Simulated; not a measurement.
The actinium ion Ac16+, 73 electrons, occupied as [Xe] 4f14 5d5 (the NIST ground configuration). Method: Dirac Kohn-Sham, PBE, spin-unpolarised, spherical densities, point nucleus; open shells fill j = l - 1/2 first; computed with a radial shooting solver on a logarithmic mesh with Libxc functionals.

X-ray form factor f0, the Fourier transform of the density (f0(0) = 73):

| sin(theta)/lambda (1/angstrom) | f0 (electrons) |
|---|---|
| 0.05 | 72.729 |
| 0.1 | 71.929 |
| 0.15 | 70.637 |
| 0.2 | 68.911 |
| 0.25 | 66.827 |
| 0.3 | 64.466 |
| 0.4 | 59.257 |
| 0.5 | 53.902 |
| 0.6 | 48.842 |
| 0.8 | 40.350 |
| 1 | 33.909 |
| 1.25 | 27.730 |
| 1.5 | 22.954 |
| 2 | 16.892 |

Timing: the calculation behind this took 0.19 s on one thread (processor not recorded).
